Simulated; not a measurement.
A set of 12 reactions (redistribution), with CCSD(T)/CBS values in kJ/mol:

| reaction | ΔE |
| --- | --- |
| `FC[BH][SnH3]` + `BN=CF` → `BN=CBCF` + `[F][SnH3]` | -108.3 |
| `C[O][InH][O]C` + `C[O][SnH]([CH3])[NH2]` → `C[O][InH][CH3]` + `C[O][SnH]([NH2])[O]C` | 5.7 |
| `C[O][Ge]([F])([SH])[Cl]` + `O[SiH]` → `C[O][GeH]([F])[SH]` + `O[Si]Cl` | -86.1 |
| `CBNBN` + `OCO[SiH2]F` → `NBO[SiH2]F` + `CBNCO` | -57.3 |
| `N[SiH2][CH2][GeH2][NH2]` + `[SiH3][TeH]` → `N[SiH2][TeH]` + `[NH2][GeH2][CH2][SiH3]` | 3.7 |
| `C=[C](C)[GeH2][F]` + `B[O][AlH][CH3]` → `B[O][GeH2][F]` + `C=[C](C)[AlH][CH3]` | 99.5 |
| `[CH3][Ge]([NH2])([F])[F]` + `[OH][W]([F])(=[S])=[S]` → `[CH3][Ge]([F])([F])[F]` + `[NH2][W]([OH])(=[S])=[S]` | -11.4 |
| `C[O][InH][Cl]` + `CC[N](C)[Al]([Cl])[Cl]` → `CC[N](C)[InH][Cl]` + `C[O][Al]([Cl])[Cl]` | -27.2 |
| `N[SiH](O)BO` + `ClC[SiH2][SeH]` → `N[SiH](Cl)BO` + `OC[SiH2][SeH]` | 31.4 |
| `[Cl][Bi]([Cl])[Cl]` + `C[CH]1[CH2][GeH2]1` → `[CH3][Bi]([Cl])[Cl]` + `Cl[CH]1[CH2][GeH2]1` | 129.4 |
| `[BH2][GeH2][O][SiH2]F` + `[Cl][GeH2][Br]` → `[BH2][GeH2][Br]` + `F[SiH2][O][GeH2][Cl]` | -17.3 |
| `[AlH2][B]1CC1` + `COB[SiH2][SiH3]` → `[AlH2][O]B[SiH2][SiH3]` + `CB1CC1` | -239.6 |

Isolated molecules relaxed with PBE0-D4/def2-TZVP; ΔE leaves out vibrations. CCSD(T)/CBS is the MP2 limit (def2-TZVPP, def2-QZVPP) plus CCSD(T) − MP2 in def2-TZVPP, frozen cores. This one scheme is used for every species. Functionals use def2-TZVPP. B3LYP here is the variant with VWN-RPA as its local correlation; programs differ in this. def2 core potentials past Kr. For Bi, Br, Ge, In, Se, Sn, Te, W outer-core shells are correlated without core-valence functions, which leaves a few kJ/mol of doubt a bond. Scalar relativity is left out up to krypton. One conformer a species, not always the lowest.

**Question.** Give the mean, mean absolute and largest difference (level minus CCSD(T)/CBS, kJ/mol) for: r2SCAN-D4, PBE0-D4, B2PLYP, PBE, r2SCAN, PBE0, B3LYP, HF/def2-TZVPP, MP2/def2-TZVPP, SCS-MP2/def2-TZVPP, CCSD/def2-TZVPP, HF/def2-QZVPP, SCS-MP2/def2-QZVPP, CCSD/CBS(def2). (Best estimate.)

**Answer.** The calculation gave: 
```
             level  mean  mean absolute  largest
         r2SCAN-D4   0.8            3.2      7.2
           PBE0-D4   1.3            4.5     12.4
            B2PLYP  -0.3            1.7     -4.2
               PBE   1.9            6.2     16.8
            r2SCAN   0.8            3.2      7.5
              PBE0   1.3            4.7     11.9
             B3LYP   0.2            2.9      7.2
     HF/def2-TZVPP  -0.7            3.4     -7.3
    MP2/def2-TZVPP  -1.2            3.3    -10.8
SCS-MP2/def2-TZVPP  -0.6            2.3      5.2
   CCSD/def2-TZVPP   0.4            2.7      9.5
     HF/def2-QZVPP  -1.3            3.5     -8.6
SCS-MP2/def2-QZVPP  -1.2            2.1     -7.4
    CCSD/CBS(def2)  -0.1            0.9     -2.4
```

The largest T1 diagnostic in the set is 0.022, for `[OH][W]([F])(=[S])=[S]` (customary mark 0.02).

CCSD(T)/CBS is a level of theory with its own doubt, and the functionals carry their triple-zeta basis error, so these figures describe this set and don't rank the functionals.

Wall-clock times of runs on species here (4 to 15 atoms): PBE0-D4/def2-TZVPP single point (48 runs), 0.3 to 12 s each on 2 to 4 threads, plus one NVIDIA H100 GPU for 6 of the runs; r2SCAN-D4/def2-TZVPP single point (48 runs), 0.8 to 15 s each on 2 to 4 threads, plus one NVIDIA H100 GPU for 6 of the runs; MP2/def2-QZVPP single point (46 runs), 3.5 to 39 s each on 2 to 4 threads, plus one NVIDIA H100 GPU for 7 of the runs; PBE0-D4/def2-TZVP relaxation (48 runs), 2.1 s to 3.1 min each on 2 to 4 threads, plus one NVIDIA H100 GPU for 7 of the runs; PBE0-D4/def2-TZVP vibrational analysis (27 runs), 6 s to 4.3 min each on 2 to 4 threads; CCSD(T)/def2-TZVPP single point (48 runs), 1 s to 16 min each on 2 to 4 threads, plus one NVIDIA H100 GPU for 7 of the runs. They ran on various AMD EPYC, Arm Neoverse and Intel Xeon processors (where recorded). Some hosts and some GPUs were shared, so the times are rough. The program was a development build.
